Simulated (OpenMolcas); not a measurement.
# Rn⁶⁺: effect of the level shift or regulariser

```yaml
Program: OpenMolcas
Basis: ANO-RCC-VTZP [8s7p5d3f2g]
Scalar_Hamiltonian: DKH2, point nucleus
Active_space: 2 electrons in 4 orbitals (6s 6p)
State_averaging: 2S+1 = 3 even, 3 roots; 2S+1 = 1 even, 7 roots; 2S+1 = 3 odd, 3 roots; 2S+1 = 1 odd, 3 roots
Spin-orbit_coupling: RASSI with atomic mean-field integrals over the reference wave functions, term energies averaged over their components
```

Methods on the same reference wave functions:
A. CASSCF
B. MS-CASPT2, IPEA 0.25 Eh, imaginary shift 0.1 Eh (closed shells correlated: 5d)
C. MS-CASPT2, IPEA 0.25 Eh, real shift 0.2 Eh (closed shells correlated: 5d)

Energies in cm⁻¹ above 6s² ¹S₀.

```
         Level       A       B       C
       6s² ¹S₀     0.0     0.0     0.0
    6s 6p ³P°₀  100738  107820  107760
    6s 6p ³P°₁  109427  114790  114740
    6s 6p ³P°₂  143305  150390  150330
    6s 6p ¹P°₁  179253  171020  171010
       6p² ³P₀  245665  246700  246670
       6p² ³P₁  277206  280450  280410
6p² ¹D₂ [51 %]  284834  281970  282320
6p² ³P₂ [51 %]  323626  322350  322530
       6p² ¹S₀  346147  341120  341090
```

Between B and C the level of the table that moves most is 6p² ¹D₂ [51 %], by 350 cm-1 (lowest in B, highest in C). Moves below CASPT2's spread within the term are not significant.

The lowest spin-free term lies below A's lowest term by 0.413 hartree in B, 0.413 hartree in C.

CASPT2 does not keep the components of a term degenerate, so their means are used; among the terms shown or strongly mixed into the levels shown the widest spread is 29 cm-1 (6p² ¹D, B). Over all roots computed the reference weight is 0.89 to 0.95 in B; the roots of lowest weight are the least certain, and an intruder state may touch them. The ¹D term of p² mixes with s d, which this space lacks. Spin-orbit splittings of 6p shells tend to come out small when the coupling is added on scalar orbitals. Levels of configurations outside the active space are missing.

A share in square brackets marks a mixed level and gives the weight of the term that names it, the lowest over the columns. ° marks odd parity.

Timing: 3 timed runs behind this needed 4 to 31 s of wall time each, on one thread (processor not recorded).
